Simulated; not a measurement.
# Energy profile

The step: C₂H₈Si (C[SiH2]C) + HCl → CH₅ClSi ([CH3][SiH2][Cl]) + CH₄; bonds formed: Si1–Cl7, C2–H6; bonds broken: Si1–C2, H6–Cl7 (atoms numbered as in the saddle structure below).

```json
{"atom": "Si1", "x (Å)": "-0.0342", "y (Å)": "-0.7797", "z (Å)": "0.0500"}
{"atom": "C2", "x (Å)": "0.4158", "y (Å)": "0.8420", "z (Å)": "1.3868"}
{"atom": "H3", "x (Å)": "-0.9521", "y (Å)": "-1.7580", "z (Å)": "0.6568"}
{"atom": "H4", "x (Å)": "1.3349", "y (Å)": "-1.2615", "z (Å)": "0.4263"}
{"atom": "C5", "x (Å)": "0.0512", "y (Å)": "-0.4364", "z (Å)": "-1.7694"}
{"atom": "H6", "x (Å)": "-0.6777", "y (Å)": "0.7381", "z (Å)": "0.8021"}
{"atom": "Cl7", "x (Å)": "-2.2513", "y (Å)": "0.6396", "z (Å)": "-0.0030"}
{"atom": "H8", "x (Å)": "0.6432", "y (Å)": "0.1866", "z (Å)": "2.2251"}
{"atom": "H9", "x (Å)": "1.3086", "y (Å)": "1.1386", "z (Å)": "0.8397"}
{"atom": "H10", "x (Å)": "-0.0499", "y (Å)": "1.7514", "z (Å)": "1.7862"}
{"atom": "H11", "x (Å)": "0.2764", "y (Å)": "0.6194", "z (Å)": "-1.9385"}
{"atom": "H12", "x (Å)": "-0.9087", "y (Å)": "-0.6414", "z (Å)": "-2.2412"}
{"atom": "H13", "x (Å)": "0.8440", "y (Å)": "-1.0387", "z (Å)": "-2.2209"}
```

Electronic energies by CCSD(T) at an estimated basis limit (MP2 extrapolated from triple and quadruple zeta, plus CCSD(T) − MP2 in triple zeta), on PBE0-D4/def2-TZVP structures; C₂H₉ClSi, singlet; no counterpoise correction. Computed with an electronic-structure code (basis: def2-TZVPP and def2-QZVPP); correlated methods freeze the cores. Extrapolation: Hartree–Fock as exp(−7.88 √X), correlation as X^−2.97.

Problem. Give the profile in kJ/mol, counted from the separated reactants. (An estimate is asked for; the value comes from the calculation.)

Solution. Computed:
| point | kJ/mol |
| --- | --- |
| separated: C₂H₈Si (linked as [CH3][SiH2][CH3]; Si1, C2, H3, H4, C5, H8, H9, H10, H11, H12, H13; singlet) + HCl (H6, Cl7; singlet) | 0.0 |
| start structure | -9.3 |
| saddle | 160.3 |
| end structure | -113.6 |
| separated: CH₅ClSi (linked as [CH3][SiH2][Cl]; Si1, H3, H4, C5, Cl7, H11, H12, H13; singlet) + CH₄ (C2, H6, H8, H9, H10; singlet) | -108.2 |

T1 diagnostic: at most 0.011.

For scale, one of the runs: CCSD(T)/def2-TZVPP, 272 basis functions, launched by `dft run in.yaml --threads 8 --pin off --events-out ev --progress --plain --max-ram 19148MiB`. Hardware: 8 CPU threads of an Arm Neoverse V2, shared host. Wall time 86 s; peak host memory 6.9 GiB.
